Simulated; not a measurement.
Two structures of C2H8GaN, singlet, reached by relaxing down either side of one saddle point (PBE0-D4/def2-TZVP). Energies are electronic, without zero-point energy. Computed with an electronic-structure code (basis: def2-TZVPP and def2-QZVPP); correlated methods freeze the cores. Filled d shells of the heavier atoms are correlated. The def2 sets are not built for correlating such inner shells, so the correlated values are less sure here. Extrapolation: Hartree–Fock as exp(−7.88 √X), correlation as X^−2.97. First:

Ga1  (-0.610, -0.638, 0.964)
N2  (1.126, -0.520, 0.424)
C3  (1.658, 0.241, -0.679)
H4  (-0.858, -1.561, 2.204)
C5  (-1.940, 0.383, -0.058)
H6  (1.832, -1.034, 0.926)
H7  (0.852, 0.779, -1.184)
H8  (2.141, -0.393, -1.434)
H9  (2.393, 0.990, -0.359)
H10  (-2.918, 0.364, 0.424)
H11  (-1.629, 1.425, -0.168)
H12  (-2.048, -0.034, -1.063)
(Å)

Second:

```
12
angstrom
Ga -1.1740 -1.5266 0.0231
N 0.8547 -0.3869 0.6407
C 1.6043 -0.0728 -0.5721
H 0.6092 0.4574 1.1448
C -2.0362 0.3498 0.0433
H 1.3990 -0.9746 1.2599
H 0.9970 0.5702 -1.2111
H 1.8007 -0.9965 -1.1197
H 2.5570 0.4306 -0.3810
H -3.0745 0.3272 -0.3017
H -2.0417 0.7570 1.0640
H -1.4956 1.0654 -0.5902
```

(1) Which bonds change from the first to the second?

(2) Give the saddle point's structure and its height above each. (Judge from chemistry; the value comes from the calculation.)

No T1 diagnostic of these runs exceeds 0.016. The restricted Hartree–Fock reference is unstable towards an unrestricted one at one or more of these structures.

## Answers

(1) C₂H₈GaN ([CH3][NH][GaH][CH3]) → CH₃Ga ([CH3][Ga]) + CH₅N ([CH3][NH2]); bonds formed: N2–H4; bonds broken: Ga1–N2, Ga1–H4.

(2) Computed: 60.41 kcal/mol above the first and 43.75 kcal/mol above the second (CCSD(T) at an estimated basis limit (MP2 extrapolated from triple and quadruple zeta, plus CCSD(T) − MP2 in triple zeta)).
```
12
angstrom
Ga -0.9783 -0.8102 1.0455
N 0.9278 -0.6590 0.4208
C 1.6379 0.2805 -0.4308
H 0.4653 -0.6414 1.8640
C -2.1003 0.2653 -0.1953
H 1.4877 -1.4789 0.6288
H 1.0202 1.1664 -0.5915
H 1.8498 -0.1546 -1.4157
H 2.5889 0.6053 0.0035
H -3.1343 0.3480 0.1402
H -1.6785 1.2720 -0.2816
H -2.0864 -0.1935 -1.1880
```

Labels in which every atom is bracketed show which atoms are joined, not bond orders.

For scale, one of the runs: CCSD(T)/def2-TZVPP, 253 basis functions, launched by `dft run in.yaml --threads 8 --pin off --events-out ev --progress --plain --max-ram 19148MiB`. Hardware: 8 CPU threads of an Arm Neoverse V1, shared host. Wall time 110 s; peak host memory 5.7 GiB.
